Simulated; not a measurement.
Program: an electronic-structure code. Geometries: PBE0-D4/def2-TZVP. ΔE: electronic, gas phase. CCSD(T)/CBS adds triple-zeta CCSD(T) − MP2 to the extrapolated MP2 energy (def2 sets, frozen cores). This one scheme is used for every species. DFT in def2-TZVPP. For Ga, Se outer-core shells are correlated without core-valence functions, which leaves a few kJ/mol of doubt a bond. Scalar relativity is left out up to krypton. Each species was taken in one conformer, which may not be the lowest.

Reaction (formal exchange of groups at the Se–C bond): `OC(=S)[SeH]` + `[F][GaH][SH]` → `[F][Ga]([SH])[SeH]` + `OC=S`

`OC(=S)[SeH]`:

Cartesian coordinates in Å:
```
O -0.803 0.707 0.057
C 0.346 0.074 0.266
S 1.491 0.541 1.318
Se 0.536 -1.469 -0.805
H -0.807 1.478 0.648
H -0.762 -1.330 -1.484
```

`[F][GaH][SH]`:

Cartesian coordinates in Å:
```
F 0.874 -0.675 -1.389
Ga -0.214 0.373 -0.494
S -0.280 -0.082 1.640
H -0.987 1.470 -1.261
H 0.607 -1.085 1.504
```

`[F][Ga]([SH])[SeH]`:

Z-matrix (Å, degrees):
```
Ga
S 1 2.184
Se 1 2.303 2 127.9
F 1 1.752 2 116.2 3 -180.0
H 2 1.345 1 91.7 3 180.0
H 3 1.470 1 91.0 2 0.0
```

`OC=S`:

```xyz
5

O     0.043    0.498   -0.874
C    -0.101   -0.047    0.333
S    -0.951    0.621    1.519
H     0.592   -0.069   -1.429
H     0.416   -1.003    0.452
```

| level | ΔE (kJ/mol) | difference from CCSD(T)/CBS |
| --- | --- | --- |
| LDA (SPW92) | -85.7 | 22.9 |
| r2SCAN-D4 | -98.4 | 10.2 |
| PBE0-D4 | -102.3 | 6.3 |
| PBE0 | -103.1 | 5.5 |
| r2SCANh | -101.2 | 7.4 |
| BHLYP | -111.7 | -3.1 |
| CCSD(T)/def2-SVP | -111.4 | -2.8 |
| SCS-MP2/def2-TZVPP | -105.1 | 3.5 |
| SCS-MP2/def2-QZVPP | -105.3 | 3.3 |
| HF/CBS(def2) | -121.6 | -13.0 |
| CCSD(T)/CBS | -108.6 | 0 |

(1) What do rigid-rotor, harmonic-oscillator terms from PBE0-D4/def2-TZVP frequencies (298.15 K, 1 bar) make of the CCSD(T)/CBS value? (An estimate is asked.)

Largest T1 diagnostic among the species: 0.018.

Answers

(1) Computed: ΔZPE = +8.0 kJ/mol, ΔH = -98.6 kJ/mol, ΔS = 10 J/(mol·K), ΔG = -101.8 kJ/mol.

From BLYP to BHLYP (50 % exact exchange), in def2-TZVPP and without D4, ΔE moves by −12.6 kJ/mol. In def2-TZVPP, CCSD(T) changes the Hartree–Fock value by +15.3 kJ/mol (the triples alone add +3.6 kJ/mol) and MP2 changes it by +19.6 kJ/mol. Leaving LDA and LC-ωPBE aside and taking each functional with its dispersion term where it has one, the values, not all of them listed here, spread over 21.0 kJ/mol, from BHLYP-D4 to B97M-V. LDA lies +9.9 kJ/mol from PBE without D4.

CCSD(T)/CBS has its own doubt, a few kJ/mol and more with outer-core shells, so smaller differences from it don't rank the levels.

Wall-clock times of runs on species here (5 to 6 atoms): LC-wPBE/def2-TZVPP single point (4 runs), 1.6 to 3.2 s each on 2 threads; BHLYP-D4/def2-TZVPP single point (4 runs), 1.5 to 4.4 s each on 2 threads; r2SCAN-D4/def2-TZVPP single point (4 runs), 2.2 to 7 s each on 2 threads; CCSD(T)/def2-TZVPP single point (4 runs), 5 to 84 s each on 2 threads, plus one NVIDIA H100 GPU for one of the runs; PBE0-D4/def2-TZVP relaxation (4 runs), 12 to 33 s each on 2 threads, plus one NVIDIA H100 GPU for one of the runs; PBE0-D4/def2-TZVP vibrational analysis (4 runs), 22 s to 1.8 min each on 2 threads, plus one NVIDIA H100 GPU for one of the runs. They ran on various AMD EPYC, Arm Neoverse and Intel Xeon processors (where recorded). Some hosts and some GPUs were shared with other jobs. The program was a development build.
